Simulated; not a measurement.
# Nudged elastic band run: CH3BClFO

Input:

```yaml
crystal:
  periodic: [false, false, false]
  atoms:
    - { symbol: O, position_ang: [0.296415, 1.241214, 1.15493] }
    - { symbol: B, position_ang: [0.342238, -0.009971, 0.663972] }
    - { symbol: Cl, position_ang: [1.109783, -1.231267, 1.646228] }
    - { symbol: C, position_ang: [-0.261228, -0.388925, -0.738473] }
    - { symbol: F, position_ang: [-0.124408, -1.700994, -1.070184] }
    - { symbol: H, position_ang: [-0.142723, 1.884343, 0.565635] }
    - { symbol: H, position_ang: [0.219264, 0.253266, -1.523991] }
    - { symbol: H, position_ang: [-1.347142, -0.104767, -0.753918] }
basis:
  gaussian: { orbitals: def2-SVP }
hamiltonian:
  xc: lda
neb:
  order_check: false
  images: 5
  f_tol: 0.05
  max_iterations: 60
  initial_path: idpp
  final_atoms:
    - { symbol: O, position_ang: [0.03696982, 1.43199753, 0.72455242] }
    - { symbol: B, position_ang: [0.22513815, 0.12410142, 0.48603062] }
    - { symbol: Cl, position_ang: [1.04267199, -0.89716276, 1.66204806] }
    - { symbol: C, position_ang: [-0.30273559, -0.47112052, -0.8612316] }
    - { symbol: F, position_ang: [-0.07236501, -1.80587667, -1.00824756] }
    - { symbol: H, position_ang: [0.39851751, 1.7178944, 1.58655551] }
    - { symbol: H, position_ang: [0.16400611, 0.09868252, -1.7063545] }
    - { symbol: H, position_ang: [-1.40000398, -0.25561693, -0.93915395] }
```

Command:

```bash
$ dft run input.yaml --threads 1 --pin off --max-ram 2048MiB --backend cpu --events-out ev --progress --plain --runs-dir out
```

Output, in part (warnings, iteration lines, the closing report on the highest movable image, with atoms numbered from 0):

```
NEB end point (image 0): max|allowed force component| = 5.934e-3 eV/Å (the criterion of neb.relax_end_points is 1.000e-2)
NEB end point (image 6): max|allowed force component| = 1.426e-2 eV/Å (the criterion of neb.relax_end_points is 1.000e-2)
NEB iter   1: max|band force component| = 1.452e0 eV/Å  barrier→ = 0.5561 eV  barrier← = 0.6850 eV  Δτ_max = 0.1980 Å  (194 SCF iters)
NEB iter   2: max|band force component| = 8.941e-1 eV/Å  barrier→ = 0.3879 eV  barrier← = 0.5168 eV  Δτ_max = 0.0724 Å  (172 SCF iters)
NEB iter   3: max|band force component| = 2.933e-1 eV/Å  barrier→ = 0.3728 eV  barrier← = 0.5017 eV  CI = image 3  Δτ_max = 0.0505 Å  (140 SCF iters)
NEB iter   4: max|band force component| = 1.490e-1 eV/Å  barrier→ = 0.3764 eV  barrier← = 0.5053 eV  CI = image 3  Δτ_max = 0.0212 Å  (141 SCF iters)
NEB iter   5: max|band force component| = 8.887e-2 eV/Å  barrier→ = 0.3749 eV  barrier← = 0.5038 eV  CI = image 3  Δτ_max = 0.0570 Å  (141 SCF iters)
NEB iter   6: max|band force component| = 1.115e-1 eV/Å  barrier→ = 0.3728 eV  barrier← = 0.5017 eV  CI = image 3  Δτ_max = 0.0285 Å  (143 SCF iters)
NEB iter   7: max|band force component| = 1.091e-1 eV/Å  barrier→ = 0.3718 eV  barrier← = 0.5007 eV  CI = image 3  Δτ_max = 0.0285 Å  (140 SCF iters)
NEB iter   8: max|band force component| = 4.840e-2 eV/Å  barrier→ = 0.3714 eV  barrier← = 0.5003 eV  CI = image 3  Δτ_max = 0.0000 Å  (279 SCF iters)
Total energy: -18951.85188854 eV, -696.4677108773 hartree
Atom 0 at    -0.069517     1.290249     1.029766 Å, force    -0.012719     0.005648     0.012463 eV/Å
Atom 1 at     0.254718     0.054416     0.598369 Å, force     0.000444    -0.004048    -0.013926 eV/Å
Atom 2 at     1.242726    -0.998587     1.598345 Å, force     0.002012    -0.001225     0.002897 eV/Å
Atom 3 at    -0.318796    -0.502413    -0.747688 Å, force     0.007968     0.017692    -0.000906 eV/Å
Atom 4 at     0.058310    -1.769697    -1.065224 Å, force     0.001116    -0.005416    -0.002532 eV/Å
Atom 5 at     0.408772     2.096886     0.787484 Å, force     0.006104    -0.003602    -0.005404 eV/Å
Atom 6 at    -0.046818     0.204315    -1.576743 Å, force    -0.001788    -0.009506     0.004692 eV/Å
Atom 7 at    -1.437195    -0.432269    -0.680112 Å, force    -0.003136     0.000455     0.002715 eV/Å
Dipole moment:    -0.017769     0.643553    -0.164494 e Å
```

The run converged. A vibrational analysis at the climbing image gives one clearly imaginary mode, 630i cm⁻¹: a first-order saddle point.

Final band (atoms are numbered from 1 in the order of the input):

```
image  path coordinate (Å)  energy (kcal/mol)  dihedral H6–O1–B2–Cl3 (°)
    0                 0.00                0.0                        180
    1                 0.36                0.4                        171
    2                 0.73                4.8                        138
    3                 1.09                8.6                         96
    4                 1.43                4.8                         55
    5                 1.78               -0.9                         19
    6                 2.13               -3.0                          0
```

Run time: 110 s on 1 thread of Arm Neoverse N1, on a shared host, peak memory 0.12 GiB.
